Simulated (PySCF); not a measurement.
Structure problem from calculated spectra and properties.

Formula: C6H10O.

| Quantity | Value |
| --- | --- |
| NMR, other nuclei | isotropic shieldings of nuclei other than C and H, by class: 259 (1 O) ppm [GIAO HF/pcSseg-1] |
| Valence photoelectron | vertical ionisation energy: 9.61 eV [ΔSCF B3LYP/def2-SVPD] |
| Couplings | largest of the computed one-bond spin–spin couplings (means over like bonds): 13C–1H +161.4 (×2), 13C–1H +140.1 (×4), 13C–1H +137.0 (×4), 13C–13C +35.8 (×2), 13C–13C +34.9 (×4), 17O–13C +22.5 (×2) Hz [B3LYP/pcJ-1, spin–dipole term left out] |
| Rotational structure | rotational constants A, B, C: 3.975, 3.326, 2.871 GHz [PBE0-D3(BJ)/def2-SVP] |
| 13C NMR | chemical shifts (computed TMS as zero) by class: 66.5 (2 C), 28.3 (4 C) ppm [GIAO HF/pcSseg-1] |
| UV, first state | lowest singlet excitation: 6.70 eV (185 nm, f = 0.016) [TDDFT B3LYP/def2-SVPD] |
| Triplet | lowest triplet excitation (Tamm–Dancoff): 6.61 eV [TDA B3LYP/def2-SVPD] |
| UV, strongest line | among the 10 lowest singlet transitions: S6 at 8.11 eV (153 nm, f = 0.035) [TDDFT B3LYP/def2-SVPD] |
| Polarisability | 69.2 au [B3LYP/def2-SVPD] |
| 1H NMR | chemical shifts (computed TMS as zero) by class: 3.85 (2 H), 1.51 (4 H), 0.92 (4 H) ppm [GIAO HF/pcSseg-1] |

Electronic properties: PySCF, gas phase, density fitting. Levels stand in brackets. Geometry: PBE0-D3(BJ)/def2-SVP; no solvent, vibrations or thermal averaging. NMR values are class means; diastereotopic atoms form classes of their own.

Question: Give a SMILES that accounts for the data.

Answer: Numbering: `[CH2:1]1[CH2:2][C@H:3]2[CH2:4][CH2:5][C@@H:6]1[O:7]2`. Its formula, C6H10O, gives 2 degrees of unsaturation: 2 rings and 0 π bonds in the structure found. 6 carbons fall into 2 classes; from least to most shielded: ring sp3 carbon bound to oxygen [C3/C6] (66.5 ppm, 2 C), ring CH2 carbon [C1/C2/C4/C5] (28.3 ppm, 4 C). Hydrogen classes from least to most shielded: 2 H on 2 like atoms (sp3 carbon bound to oxygen), C3/C6 (3.85 ppm), 4 H on 4 ring CH2 carbons, C1/C2/C4/C5 (1.51 ppm), 4 H on 4 ring CH2 carbons, C1/C2/C4/C5 (0.92 ppm). The other shieldings belong to: 259 ppm, cyclic ether oxygen [O7]. The couplings run between: +161.4 Hz, sp3 carbon bound to oxygen [C3] and its hydrogen (with 1 like pair); +140.1 Hz, ring CH2 carbon [C1] and its hydrogen (with 3 like pairs); +137.0 Hz, ring CH2 carbon [C1] and its hydrogen (with 3 like pairs); +35.8 Hz, ring CH2 carbon [C1] and ring CH2 carbon [C2] (with 1 like pair); +34.9 Hz, ring CH2 carbon [C1] and sp3 carbon bound to oxygen [C6] (with 3 like pairs); +22.5 Hz, cyclic ether oxygen [O7] and sp3 carbon bound to oxygen [C3] (with 1 like pair). The first electron is taken from the HOMO, whose largest Löwdin shares are 0.64 on the cyclic ether oxygen and 0.06 on each of 2 atoms of one kind (sp3 carbon bound to oxygen). The optimised geometry has point group C2v and is an asymmetric top. Structure: `C1C[C@H]2CC[C@@H]1O2`. Computed isomers that give other values at the same levels: `O[C@H]1CC=CCC1` (rotational constant A: 4.603 GHz; this holds for the one conformer computed); `O=CC1CCCC1` (rotational constant A: 5.053 GHz; this holds for the one conformer computed); `CC1=CCCCO1` (rotational constant A: 4.822 GHz; this holds for the one conformer computed). The assignments are read from this structure; whether some other isomer fits the data as well wasn't checked.

Wall time of the runs with 17 atoms in the input: HF/pcSseg-1 NMR shielding, 7.2 s; PBE0-D3(BJ)/def2-SVP geometry optimisation (4 runs), 25 to 56 s each; B3LYP/pcJ-1 indirect spin-spin coupling, 45 s; TDDFT B3LYP/def2-SVPD, 98 s. They ran on one thread of Arm Neoverse V2 (where recorded). Each time covers all that its run computed. Some hosts were shared, so the times are rough.
